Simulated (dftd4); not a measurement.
HO3S, charge -1, singlet, geometry from GFN2-xTB (a state made from the parent by changing its charge); D4 for wb97x (dftd4).

Here is a job for dftd4.
```
$ dftd4 mol.xyz --func wb97x --charge -1 --json dftd4.json --noedisp --grad

# file mol.xyz
5

O     -0.30337657     1.37094129     0.14916757
S     -0.22682072    -0.02602722    -0.35122204
O     -0.98528832    -0.96344190     0.49967529
O      1.51716200    -0.40113072    -0.00777511
H      1.80115449     0.36548603     0.49101065
```

It wrote (shortened):

```
                    ____  _____ _____     ____  _  _
      -------------|  _ \|  ___|_   _|---|  _ \| || |------------
     |             | | | | |_    | | ___ | | | | || |_           |
     |             | |_| |  _|   | ||___|| |_| |__   _|          |
     |             |____/|_|     |_|     |____/   |_|            |
     |             ===================================           |
     |            E. Caldeweyher, S. Ehlert & S. Grimme          |
     |          Mulliken Center for Theoretical Chemistry        |
     |                    University of Bonn                     |
      -----------------------------------------------------------

Rational (Becke-Johnson) damping: wb97x-D4-ATM
---------------------
  s6         1.0000
  s8         0.5093
  s9         1.0000
  a1         0.0662
  a2         5.4487
 alp        16.0000
--------------------

Dispersion energy:      -8.6777473513567E-03 Eh

Gradient norm:           8.7524286587800E-04 Eh/a0
--------------------------------------------------
     #    Z           dE/dx      dE/dy      dE/dz
--------------------------------------------------
     1    8 O    -1.294E-04  4.235E-04  3.401E-05
     2   16 S    -1.486E-04 -1.224E-05 -1.854E-04
     3    8 O    -3.422E-04 -2.958E-04  1.413E-04
     4    8 O     5.038E-04 -1.371E-04 -1.621E-05
     5    1 H     1.164E-04  2.164E-05  2.624E-05
--------------------------------------------------

Virial:
--------------------------------------------------
      component           x          y          z
--------------------------------------------------
          x       2.616E-03 -6.333E-06 -1.604E-04
          y      -6.333E-06  1.755E-03 -1.297E-04
          z      -1.604E-04 -1.297E-04  2.907E-04
--------------------------------------------------

[Info] Dispersion results written to 'dftd4.txt'
[Info] JSON dump of results written to 'dftd4.json'
```
